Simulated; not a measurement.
The numbers below are computed, except where a source is named.
Rn+, 85 electrons, occupied as [Hg] 6p5 (the NIST ground configuration).

Code: a radial shooting solver on a logarithmic mesh with Libxc functionals. Model: non-relativistic Kohn-Sham, Slater X-alpha with alpha = 0.677, spin-polarised, spherical densities, point nucleus; open shells are filled with parallel spins first (spin-orbit coupling, left out, can overturn this in heavy ions); relativity is left out, which matters for an element this heavy.

Energy parts (hartree):
total: -21857.7090
kinetic: 21857.7090
electron-nucleus: -51939.7455
Hartree: 8602.7538
exchange: -378.4264

Orbitals (lengths in bohr, moments of r in powers of bohr; r(90%) holds 90 % of the orbital's charge):
| orbital | occ. | eigenvalue (hartree) | <r> | <r^4> | r(90%) |
|---|---|---|---|---|---|
| 1s up | 1 | -3205.427 | 0.01760 | 4.311e-07 | 0.0313 |
| 1s down | 1 | -3205.426 | 0.01760 | 4.311e-07 | 0.0313 |
| 2s up | 1 | -546.9769 | 0.07386 | 0.00006828 | 0.113 |
| 2s down | 1 | -546.9765 | 0.07386 | 0.00006828 | 0.113 |
| 2p up | 3 | -527.9435 | 0.06232 | 0.00004247 | 0.100 |
| 2p down | 3 | -527.9428 | 0.06232 | 0.00004247 | 0.100 |
| 3s up | 1 | -133.6930 | 0.1850 | 0.002251 | 0.269 |
| 3s down | 1 | -133.6924 | 0.1850 | 0.002251 | 0.269 |
| 3p up | 3 | -124.4990 | 0.1757 | 0.001967 | 0.261 |
| 3p down | 3 | -124.4984 | 0.1757 | 0.001967 | 0.261 |
| 3d up | 5 | -107.2730 | 0.1527 | 0.001278 | 0.235 |
| 3d down | 5 | -107.2725 | 0.1527 | 0.001278 | 0.235 |
| 4s up | 1 | -31.52964 | 0.4006 | 0.04648 | 0.571 |
| 4s down | 1 | -31.52868 | 0.4006 | 0.04648 | 0.571 |
| 4p up | 3 | -27.40784 | 0.4016 | 0.04873 | 0.579 |
| 4p down | 3 | -27.40683 | 0.4016 | 0.04873 | 0.579 |
| 4d up | 5 | -19.74792 | 0.4019 | 0.05344 | 0.595 |
| 4d down | 5 | -19.74687 | 0.4019 | 0.05343 | 0.595 |
| 4f up | 7 | -9.24868 | 0.3993 | 0.06507 | 0.624 |
| 4f down | 7 | -9.24759 | 0.3993 | 0.06505 | 0.624 |
| 5s up | 1 | -6.18026 | 0.8594 | 0.9668 | 1.22 |
| 5s down | 1 | -6.17747 | 0.8592 | 0.9653 | 1.22 |
| 5p up | 3 | -4.69927 | 0.9088 | 1.251 | 1.30 |
| 5p down | 3 | -4.69607 | 0.9084 | 1.247 | 1.30 |
| 5d up | 5 | -2.20204 | 1.063 | 2.617 | 1.57 |
| 5d down | 5 | -2.19644 | 1.061 | 2.588 | 1.56 |
| 6s up | 1 | -0.90821 | 2.064 | 33.60 | 2.96 |
| 6s down | 1 | -0.88180 | 2.061 | 33.70 | 2.97 |
| 6p up | 3 | -0.56092 | 2.412 | 66.53 | 3.52 |
| 6p down | 2 | -0.53394 | 2.422 | 68.66 | 3.55 |

The highest occupied level is 6p down at -14.529 eV. The electron density at the nucleus is 4.574e+05 e/bohr^3. The density falls to 0.001 e/bohr^3 at r = 4.37 bohr. Summed over all electrons, <r^2> = 69.22 bohr^2, which gives a Langevin (diamagnetic) susceptibility term of -54.8 x 10^-6 cm^3/mol. For comparison, the ionisation energy in NIST's Atomic Spectra Database is 19.0 eV (theoretical). In exact Kohn-Sham theory the highest level is minus the ionisation energy, but local and semilocal functionals leave it too shallow, through self-interaction and a potential that decays too fast; potentials with the right tail come closer. The spin density at the nucleus is -0.5599 e/bohr^3 (1s -0.0470, 2s 0.0066, 3s 0.0072, 4s -0.0163, 5s -0.0629, 6s -0.4474). Virial ratio -V/T = 2.00000. Spin moment in Bohr magnetons: 1.

Timing: the calculation behind this needed 0.24 s (wall time) on one thread (processor not recorded).
